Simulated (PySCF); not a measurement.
C₆H₁₀Se.
SMILES: `[SeH]C[C@@H](C#C)CC`

Computed with PySCF at wB97X-D/def2-SVPD, non-relativistic, on one gas-phase PBE0-D3(BJ)/def2-SVP geometry that isn't relaxed in the solvent. The solvent is an IEF-PCM continuum (cavity from Bondi-type radii × 1.2), and excitations are vertical TDDFT with non-equilibrium linear response and a frozen core. The model holds no explicit solvent molecules, cavitation or dispersion. Spin–orbit coupling is left out although an atom past zinc is present.

Gas-phase singlets (H = HOMO, L = LUMO):

| state | E (eV) | λ (nm) | f | leading configurations |
| --- | --- | --- | --- | --- |
| S1 | 4.910 | 253 | 0.002 | H→L 82% |
| S2 | 5.693 | 218 | 0.032 | H→L+1 91% |
| S3 | 6.536 | 190 | 0.001 | H-1→L+6 31%, H-1→L 10% |
| S4 | 6.774 | 183 | 0.001 | H-2→L+6 26%, H-1→L+5 12% |
| S5 | 6.791 | 183 | 0.001 | H-2→L+5 24%, H-2→L+3 14% |

Problem. How does the list change in chloroform (ε = 4.711)?

Solution. 
| state | E (eV) | λ (nm) | f | leading configurations | change by rank (eV) |
| --- | --- | --- | --- | --- | --- |
| S1 | 5.045 | 246 | 0.002 | H→L 81%, H→L+4 8% | +0.135 |
| S2 | 5.786 | 214 | 0.057 | H→L+1 90% | +0.093 |
| S3 | 6.599 | 188 | 0.001 | H-1→L+6 31%, H-2→L+5 12% | +0.063 |
| S4 | 6.827 | 182 | 0.002 | H-2→L+6 24%, H-1→L+5 12% | +0.053 |
| S5 | 6.840 | 181 | 0.001 | H-2→L+5 25%, H-2→L+3 24% | +0.049 |

Problem. How does the list change in acetone (ε = 20.49)?

Solution. 
```tsv
state	E (eV)	λ (nm)	f	leading configurations	change by rank (eV)
S1	5.109	243	0.002	H→L 78%, H→L+4 8%	+0.199
S2	5.834	213	0.061	H→L+1 86%	+0.141
S3	6.623	187	0.001	H-1→L+6 29%, H-2→L+5 13%	+0.087
S4	6.857	181	0.003	H-2→L+6 22%, H-1→L+5 13%	+0.083
S5	6.867	181	0.001	H-2→L+5 26%, H-2→L+3 22%	+0.076
```

Problem. The ground-state energy changes by -0.237 eV from gas to acetone. By how much does the total energy of gas-phase S1 change?

Solution. E(S1) = E(S0) + excitation energy, so it changes by -0.237 + 0.199 = -0.038 eV: it is lowered less than the ground state, which is what a blue shift means. This is the vertical state, with the slow part of the continuum still set for S0.

Problem. How do the frontier levels move from gas to acetone?

Solution. 
| orbital | gas (eV) | solvent (eV) | change (eV) |
| --- | --- | --- | --- |
| LUMO+2 | 2.38 | 2.42 | +0.04 |
| LUMO+1 | 1.80 | 1.82 | +0.02 |
| LUMO | 1.51 | 1.62 | +0.11 |
| HOMO | -8.36 | -8.49 | -0.13 |
| HOMO-1 | -9.65 | -9.74 | -0.09 |
| HOMO-2 | -9.72 | -9.83 | -0.11 |
| HOMO-3 | -10.84 | -10.82 | +0.02 |

The HOMO–LUMO gap goes from 9.87 to 10.11 eV. Rows go by rank; for LUMO+2 the atom shares or the degeneracy differ between the runs, so the row needn't follow one orbital.

The values belong to the conformer `[CH:1]#[C:2][C@@H:3]([CH2:4][CH3:5])[CH2:6][SeH:7]`: C2–C3–C4–C5 -61°, C2–C3–C6–Se7 61°, H–Se7–C6–C3 71°.

The pairwise dispersion term of wB97X-D wasn't added to the energies; at a given geometry it leaves orbitals and properties as they are.

Timing: 3 timed runs behind this (TDDFT wB97X-D/def2-SVPD; inputs of 17 atoms) took 56 to 75 s of wall time each, on one thread (processor not recorded).
